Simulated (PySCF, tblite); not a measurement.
Isomers of C3H12OSi3, one GFN2-xTB conformer each. Single-point energies are computed at PBE0/pcSseg-1 (PySCF, gas phase, no added dispersion term), electronic only.

| SMILES | GFN2-xTB relative energy (kcal/mol) |
| --- | --- |
| C=CC[SiH2][SiH2]O[SiH3] | 17.4 |
| CC(=O)[Si](C)([SiH3])[SiH3] | 94.6 |
| C[C@H]1C[SiH2]O[SiH2][SiH2]1 | 0.0 |

Conformers: `[CH2:1]=[CH:2][CH2:3][SiH2:4][SiH2:5][O:6][SiH3:7]` with C1–C2–C3–Si4 -102°, C2–C3–Si4–Si5 -57°, C3–Si4–Si5–O6 173°, Si4–Si5–O6–Si7 -87°; `[CH3:1][C:2](=[O:3])[Si:4]([CH3:5])([SiH3:6])[SiH3:7]` with C1–C2–Si4–C5 -168°; `[CH3:1][C@H:2]1[CH2:3][SiH2:4][O:5][SiH2:6][SiH2:7]1` with C1–C2–C3–Si4 59°, C2–C3–Si4–O5 40°, C3–Si4–O5–Si6 -9°, Si4–O5–Si6–Si7 5°.

**Question.** What does PBE0/pcSseg-1 give for the same structures?

**Answer.** 
```tsv
SMILES	PBE0/pcSseg-1 E (Eh)	PBE0/pcSseg-1 (kcal/mol)	GFN2-xTB (kcal/mol)	point group
C[C@H]1C[SiH2]O[SiH2][SiH2]1	-1064.66663	0.0	0.0	C1
C=CC[SiH2][SiH2]O[SiH3]	-1064.62106	28.6	17.4	C1
CC(=O)[Si](C)([SiH3])[SiH3]	-1064.58474	51.4	94.6	C1
```

Both levels put the same isomer lowest; measured from each level's own lowest isomer, the values differ by up to 43.2 kcal/mol (CC(=O)[Si](C)([SiH3])[SiH3]: 94.6 against 51.4). As drawn, the lowest has an Si–O bond, which the highest lacks; the highest has a C=O bond, which the lowest lacks.

**Question.** Which frontier levels, dipoles and rotational constants go with these structures?

**Answer.** 
| SMILES | HOMO (eV, PBE0/pcSseg-1) | LUMO (eV) | dipole (D) | A, B, C (MHz) |
| --- | --- | --- | --- | --- |
| C[C@H]1C[SiH2]O[SiH2][SiH2]1 | -7.56 | -0.59 | 1.49 | 1609, 1582, 991.4 |
| C=CC[SiH2][SiH2]O[SiH3] | -7.14 | -0.62 | 0.17 | 3221, 530.6, 520.1 |
| CC(=O)[Si](C)([SiH3])[SiH3] | -6.75 | -1.19 | 1.76 | 1203, 1149, 911.9 |

**Question.** What happens when harmonic zero-point energies from GFN2-xTB frequencies are added?

**Answer.** 
| SMILES | ZPE (kcal/mol) | electronic (kcal/mol) | with ZPE (kcal/mol) |
| --- | --- | --- | --- |
| C[C@H]1C[SiH2]O[SiH2][SiH2]1 | 85.7 | 0.0 | 0.0 |
| C=CC[SiH2][SiH2]O[SiH3] | 81.3 | 28.6 | 24.3 |
| CC(=O)[Si](C)([SiH3])[SiH3] | 81.6 | 51.4 | 47.3 |

The zero-point energies span 4.4 kcal/mol. The order is unchanged.

Wall times with 19 atoms in the input: PBE0/pcSseg-1 NMR shielding in PySCF (3 runs), 44 to 83 s each. They ran on one thread of Arm Neoverse N1 or Arm Neoverse V1. Each time covers all that its run computed. The hosts were shared with other jobs.
